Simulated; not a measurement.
Reaction (substitution at a C–Ga bond): `O[CH2][Ga]([F])[Cl]` + `PS` → `OCSP` + `[F][GaH][Cl]`

Computed with an electronic-structure code on PBE0-D4/def2-TZVP structures; ΔE is electronic, products minus reactants. CBS: MP2 limit from def2 TZ/QZ plus the TZ coupled-cluster correction, frozen cores. This one scheme is used for every species. For Ga outer-core shells are correlated without core-valence functions, which leaves a few kJ/mol of doubt a bond. Scalar relativity is left out up to krypton. One conformer a species, not always the lowest.

`O[CH2][Ga]([F])[Cl]`:

```xyz
8

O    -1.506   -0.137    0.758
C    -0.672    0.562   -0.133
Ga    1.032   -0.390   -0.465
F     2.050   -0.233   -1.877
Cl    1.797   -1.741    1.009
H    -1.041   -0.290    1.585
H    -0.454    1.584    0.203
H    -1.206    0.646   -1.081
```

`PS`:

```xyz
5

P     0.144    0.383    0.690
S    -0.111   -0.873   -0.994
H    -1.157    0.950    0.695
H     0.707    1.493    0.007
H     0.418   -1.952   -0.398
```

`OCSP`:

Cartesian coordinates in Å:
```
O 0.125 0.584 -1.528
C 0.721 0.813 -0.296
S 1.233 -0.685 0.620
P -0.576 -1.580 1.173
H -0.724 0.154 -1.383
H 0.088 1.404 0.375
H 1.651 1.353 -0.481
H -1.238 -1.621 -0.089
H -1.281 -0.422 1.610
```

`[F][GaH][Cl]`:

Z-matrix (Å, degrees):
```
Ga
F 1 1.744
Cl 1 2.122 2 113.4
H 1 1.541 2 120.8 3 180.0
```

| species | SCS-MP2/def2-TZVPP energy (Eh) |
| --- | --- |
| `O[CH2][Ga]([F])[Cl]` | -2597.90016 |
| `PS` | -740.38869 |
| `OCSP` | -854.71883 |
| `[F][GaH][Cl]` | -2483.56492 |

Work out ΔE.

ΔE = (-854.71883) + (-2483.56492) − (-2597.90016) − (-740.38869) = 0.00510 Eh = +13.4 kJ/mol. CCSD(T)/CBS gives +14.3 kJ/mol.

Largest T1 diagnostic among the species: 0.013.

Leaving LDA and LC-ωPBE aside and taking each functional with its dispersion term where it has one, the values, not all of them listed here, spread over 10.5 kJ/mol, from B97M-V to B2PLYP. LDA lies −7.6 kJ/mol from PBE without D4. From BLYP to BHLYP (50 % exact exchange), in def2-TZVPP and without D4, ΔE moves by −5.0 kJ/mol. The D4 term adds −3.4 kJ/mol with B3LYP and −1.7 kJ/mol with PBE0; it sums over pairs of atoms, weighted by their polarisabilities, and B3LYP, whose exchange is more repulsive, gets the larger term.

B3LYP here is the variant with VWN-RPA as its local correlation; programs differ in this.

Wall times of runs on species here (4 to 9 atoms): PBE0-D4/def2-TZVPP single point (4 runs), 1.1 to 10 s each; LC-wPBE/def2-TZVPP single point (3 runs), 1.1 to 6.5 s each; B97M-V/def2-TZVPP single point (4 runs), 4.4 to 20 s each; PBE0-D4/def2-TZVP relaxation (4 runs), 6 s to 3.9 min each; CCSD(T)/def2-TZVPP single point (4 runs), 4.2 s to 3.5 min each; PBE0-D4/def2-TZVP vibrational analysis (4 runs), 20 s to 4.5 min each. They ran on 2 to 4 threads of various Arm Neoverse and Intel Xeon processors (where recorded). Some hosts were shared, and the program was a development build.
